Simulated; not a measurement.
`CCB(C)O` + `C=C(N)[Te]C` → `C=C(N)B(C)O` + `CC[Te]C`  (redistribution)

Isolated molecules relaxed with PBE0-D4/def2-TZVP; ΔE leaves out vibrations. CBS: MP2 limit from def2 TZ/QZ plus the TZ coupled-cluster correction, frozen cores. DFT in def2-TZVPP. Elements past krypton have def2 core potentials. For Te outer-core shells are correlated without core-valence functions, which leaves a few kJ/mol of doubt a bond. One conformer a species, not always the lowest.

```tsv
species	B2PLYP energy (Eh)
`CCB(C)O`	-219.77646
`C=C(N)[Te]C`	-441.01546
`C=C(N)B(C)O`	-273.89364
`CC[Te]C`	-386.90270
```

(1) Work out ΔE.

Largest T1 diagnostic among the species: 0.013.

Results:

(1) ΔE = (-273.89364) + (-386.90270) − (-219.77646) − (-441.01546) = -0.00442 Eh = -2.8 kcal/mol. CCSD(T)/CBS gives -2.7 kcal/mol.

In def2-TZVPP, CCSD(T) changes the Hartree–Fock value by +1.8 kcal/mol (the triples alone add +0.2 kcal/mol) and MP2 changes it by +2.4 kcal/mol.

Wall-clock times of runs on species here: CCSD(T)/def2-TZVPP single point (4 runs), 3 to 18 min each. They ran on 4 threads of various AMD EPYC and Arm Neoverse processors. Shared hosts; development build.
